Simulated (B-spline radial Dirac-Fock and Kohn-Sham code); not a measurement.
# Form factor and incoherent scattering function of Es⁸⁰⁺

System: Es⁸⁰⁺, configuration [Ar] 3d1.

Calculated with a radial B-spline solver, using relativistic Hartree-Fock (Dirac-Fock) wave functions, averaged over the configuration. f₀ is the Fourier transform of the spherical electron density, S the Waller-Hartree incoherent function, and s = sin θ/λ.

```
s (Å⁻¹)      f₀       S
      0  19.000   0.000
   0.05  18.997   0.004
    0.1  18.986   0.015
   0.15  18.969   0.034
    0.2  18.944   0.060
   0.25  18.913   0.094
    0.3  18.875   0.135
   0.35  18.831   0.184
    0.4  18.779   0.239
   0.45  18.721   0.301
    0.5  18.657   0.370
    0.6  18.509   0.528
    0.7  18.336   0.710
    0.8  18.140   0.915
    0.9  17.922   1.140
      1  17.683   1.384
    1.1  17.425   1.644
    1.2  17.150   1.919
    1.4  16.553   2.501
    1.6  15.905   3.114
    1.8  15.222   3.742
      2  14.518   4.372
    2.5  12.745   5.894
      3  11.087   7.274
    3.5   9.651   8.484
      4   8.481   9.525
      5   6.868  11.171
      6   5.907  12.382
```

f₀ starts at the number of electrons, 19, and has fallen to half at s ≈ 3.56 Å⁻¹. The sum of ⟨r²⟩ over the electrons is 0.1890 bohr².
